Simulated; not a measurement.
Starting geometry of a relaxation: C6H8 (intended: SMILES C1=C=CCCC1), flat start with 0.03 A of noise.

```xyz
14

C      1.2838    -1.2464     0.0030
C      0.0513    -1.9580     0.0432
C     -1.2904    -1.2545    -0.0436
C     -1.2802     0.2371    -0.0304
C      0.0039     1.0604    -0.0033
C      1.3087     0.2469    -0.0391
H      2.2758    -1.7607     0.0005
H     -2.2602    -1.7900     0.0334
H     -2.4202     0.0730     0.0579
H     -1.6965     1.2752     0.0029
H     -0.7213     1.8939    -0.0178
H      0.6824     1.8326    -0.0111
H      1.6848     1.3160    -0.0187
H      2.3780     0.0744     0.0232
```
Charge 0, spin multiplicity 1.

Calculation: PBE-D3(BJ)/def2-TZVP, restricted.

After 64 energy evaluations the energy has fallen by 343.1 kcal/mol and it ends as a complex of C6H6 + H2 (closest contact H10···H13 2.7 Å), SMILES C1=CC=CCC=1.[H][H]. Against the intended bonding: No longer counted as bonds: C4–H10 (1.12 → 3.06 Å), C5–H11 (1.10 → 3.67 Å). Newly counted as bonds: H10–H11 (1.16 → 0.75 Å). The end point (C1): minimum of the loosely bound pieces.

Final geometry:
```xyz
14

C      1.1921    -1.1445    -0.6176
C     -0.0620    -1.5849    -0.6698
C     -1.1716    -1.1609    -0.0608
C     -0.8915    -0.2994     1.1062
C      0.2318     0.4506     1.0316
C      1.3019     0.2507    -0.0345
H      2.0763    -1.7822    -0.6801
H     -2.1751    -1.1766    -0.4935
H     -1.6377    -0.1271     1.8849
H     -1.3634     1.7182    -1.1401
H     -1.4483     2.1548    -1.7477
H      0.3827     1.2779     1.7301
H      1.2664     1.1039    -0.7417
H      2.2983     0.3193     0.4331
```

Another start of this set ends 34.8 kcal/mol lower at this level (the intended structure, SMILES C1=C=CCCC1; C1). Distances between the pieces and their soft modes are only loosely converged. Bonds are judged by distance (1.2 times the sum of covalent radii, 1.32 for bridging hydrogen, 1.5 where pieces are held stiffly; atoms across a flat four-ring of two O, N, S or halogen bridges, and doubly bridged s-block atoms, are not joined).
